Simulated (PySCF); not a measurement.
In(F)2(Cl)(HOMe) (CH₄ClF₂InO), SMILES CO.[F][In]([F])[Cl] (of its parts, which are bonded in the computed structure), neutral, multiplicity 1.

The structure is a stationary point at PBE0-D3(BJ)/def2-SVP. The structure was generated by enumeration; whether it is a known compound was not checked. The def2 effective core potentials stand for the cores of In; spin–orbit coupling is left out.

Two levels are set side by side: PBE/def2-TZVP (PySCF) and PBE0/def2-TZVP (PySCF). Same geometry, gas phase. Differences are taken from unrounded values.

| quantity | PBE0 |
|---|---|
| orbital gap (eV) | 6.98 |
| highest occupied level (eV) | -9.23 |
| lowest empty level (eV) | -2.26 |
| dipole moment (D) | 3.80 |
| mean polarisability (bohr³) | 59.9 |

**Question.** What does PBE give, and how far is it from PBE0? (Estimate from the structure and the level; the computed values follow.)

**Answer.** 
```json
[
 {"quantity": "orbital gap (eV)", "PBE": "4.57", "PBE minus PBE0": "-2.41"},
 {"quantity": "highest occupied level (eV)", "PBE": "-7.76", "PBE minus PBE0": "1.47"},
 {"quantity": "lowest empty level (eV)", "PBE": "-3.19", "PBE minus PBE0": "-0.94"},
 {"quantity": "dipole moment (D)", "PBE": "3.75", "PBE minus PBE0": "-0.04"},
 {"quantity": "mean polarisability (bohr³)", "PBE": "64.0", "PBE minus PBE0": "4.1"}
]
```

PBE's occupied levels lie high since its potential decays too fast outside the molecule; exact exchange lowers them and widens the gap. Loosely held outer electrons make PBE densities more polarisable. Differences between two approximate levels are no errors against the true value.

Rough cost on one machine, each run with all the roots and properties that it gave: PBE0 against PBE within a factor of 2.
